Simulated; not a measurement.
The osmium ion Os+, 75 electrons, occupied as [Xe] 4f14 5d5.5 6s1 7s0.5 (fractional occupations, a model configuration). Method: scalar-relativistic Kohn-Sham, OLYP, spin-polarised, spherical densities, finite nucleus; open shells are filled with parallel spins first (spin-orbit coupling, left out, can overturn this in heavy ions); Fermi nuclear charge, rms radius 5.4126 fm; computed with a radial shooting solver on a logarithmic mesh with Libxc functionals.

Normalised radial functions P(r) = r R(r), r in bohr:

```
   r/bohr * 4f down, o 6s up (the largest magnitude, 1.33, reaches the edge; | marks zero, & curves that meet)
 0.004037                             *o
 0.006629                             *o
   0.0108                             *o
  0.01773                             &
  0.02912                            o*
  0.04744                           o *
   0.0779                            o| *
   0.1279                             |  o   *
   0.2084                             |o               *
   0.3422                        o    |                          *
    0.562                             |  o                     *
   0.9155                             |      o     *
    1.503                      o      |   *
    2.469              o              *
    4.022                      o      *
    6.604                            o*
    10.85                             &
    17.67                             &
```

4f down: eigenvalue -63.857 eV, 0 radial nodes, <r> = 0.553 bohr, 90 % of the charge inside 0.901 bohr. 6s up: eigenvalue -15.907 eV, 5 radial nodes at r = 0.0210, 0.0839, 0.217, 0.495, 1.20 bohr, <r> = 2.61 bohr, 90 % of the charge inside 3.77 bohr.

Timing: the run behind this took 0.49 s (wall time) on one thread (processor not recorded).
